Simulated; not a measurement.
Species: Rf0.3+. Configuration: [Rn] 5f14 6d(up 1.7, down 0) 7s2 (fractional occupations, a model configuration). Calculated with a radial shooting solver on a logarithmic mesh with Libxc functionals: scalar-relativistic Kohn-Sham, PBE, spin-polarised, spherical densities, finite nucleus; Fermi nuclear charge, rms radius 5.95 fm (estimated from 0.836 A^(1/3) + 0.57 fm).

Unscreened Slater integrals over Kohn-Sham orbitals (eV). They are taken over the spin-up orbitals.

F0(6d,6d): 9.3371
F2(6d,6d): 4.6965
F4(6d,6d): 3.0370
F0(6d,7s): 8.3177
G2(6d,7s): 3.4760
F0(6d,5f): 12.177
F2(6d,5f): 3.1672
F4(6d,5f): 1.5276
G1(6d,5f): 1.4157
G3(6d,5f): 1.0975
G5(6d,5f): 0.83607
F0(6d,6p): 11.526
F2(6d,6p): 4.9490
G1(6d,6p): 5.1452
G3(6d,6p): 3.1816
F0(7s,7s): 7.7327
F0(7s,5f): 9.8863
G3(7s,5f): 0.44025
F0(7s,6p): 9.5136
G1(7s,6p): 1.0163
F0(5f,5f): 26.267
F2(5f,5f): 13.065
F4(5f,5f): 8.5652
F6(5f,5f): 6.3058
F0(5f,6p): 19.436
F2(5f,6p): 8.0985
G2(5f,6p): 4.7695
G4(5f,6p): 3.5850
F0(6p,6p): 16.768
F2(6p,6p): 9.1426

Derived for the open shells (J is the average intra-shell exchange parameter used in DFT+U). 6d: Racah B = F2/49 - 5 F4/441 = 0.06141 eV, C = 35 F4/441 = 0.2410 eV, C/B = 3.92, F4/F2 = 0.647, J = (F2 + F4)/14 = 0.5524 eV.

Time and hardware: the run behind this took 0.4 s of wall time on one thread (processor not recorded).
